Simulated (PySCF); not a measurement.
Level of theory: B3LYP-D3(BJ)/def2-TZVP // PBE-D3(BJ)/def2-SVP (PySCF). All species are isolated molecules in the gas phase. One relaxed conformer stands for a flexible species; it need not be the lowest. B3LYP has the VWN-RPA correlation part, as in Gaussian. 

Reference species: [Au(CO)(H)] (neutral, multiplicity 1).

```
Property                                                         Value
------------------------------------------------------------  --------
LUMO                                                          -2.50 eV
coordination number                                                  2
charge on the central atom (Mulliken)                           0.14 e
mean distance from the central atom to its bonded neighbours   1.798 Å
```

After one change: the LUMO goes up by 0.42 eV; the coordination number hardly moves; the charge on the central atom (Mulliken) rises by 0.08 e; the mean distance from the central atom to its bonded neighbours increases by 0.257 Å.

Question: What was changed between the two runs? The new species is one of these.
A) [Au(CO)(OH)]
B) [Au(CNH)(H)]
C) [Au(H2O)(CN)]
D) [Au(H2O)(CH3)]

Answer: C, [Au(H2O)(CN)]
